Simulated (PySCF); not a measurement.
Hg(OCH3)2: from a saddle point downhill

PySCF 2.14.0, RKS PBE0, Hg def2-SVP with ECP60, O def2-SVP, C def2-SVP, H def2-SVP; non-relativistic Hamiltonian with scalar-relativistic core potentials where named; density fitting; no spin-orbit coupling. Relaxed within the symmetry of its start, the geometry (C2v) is

```xyz
11

Hg    0.0000    0.0000    0.0994
O     1.9568    0.0000    0.2457
C     2.8041    0.0001   -0.8661
H     2.2927    0.0001   -1.8468
H     3.4593    0.8923   -0.8495
H     3.4593   -0.8922   -0.8496
O    -1.9568    0.0000    0.2457
C    -2.8041    0.0001   -0.8661
H    -2.2927    0.0001   -1.8468
H    -3.4593   -0.8922   -0.8496
H    -3.4593    0.8923   -0.8495
```

and its lowest harmonic modes are -165, -165, -36, 84, 144, 227 cm⁻¹ (negative: unstable). It was moved along the lowest mode and relaxed again, within the group C2 that the move left.

Where does it end, and how much lower?

In C2, 0.120 eV lower, after 15 steps:
```xyz
11

Hg    0.0000    0.0000   -0.0363
O     1.8947    0.5153    0.0899
C     2.8202    0.0613   -0.8510
H     2.6100    0.4005   -1.8849
H     3.8073    0.4720   -0.5731
H     2.9251   -1.0417   -0.8793
O    -1.8947   -0.5153    0.0898
C    -2.8202   -0.0612   -0.8510
H    -2.6100   -0.4003   -1.8849
H    -3.8073   -0.4720   -0.5731
H    -2.9251    1.0418   -0.8792
```

How do the contacts change?


```
      contact  saddle (Å)  end (Å)
Hg1–O2 (OCH3)       1.962    1.968
Hg1–O7 (OCH3)       1.962    1.968
```


No frequency check is given for the end, and other unstable modes may remain.

State: singlet.

Run times: 3 timed runs behind this (inputs of 11 atoms) took 2.5 to 3.6 min of wall time each, on 2 threads of Arm Neoverse V1. The hosts were shared with other jobs.
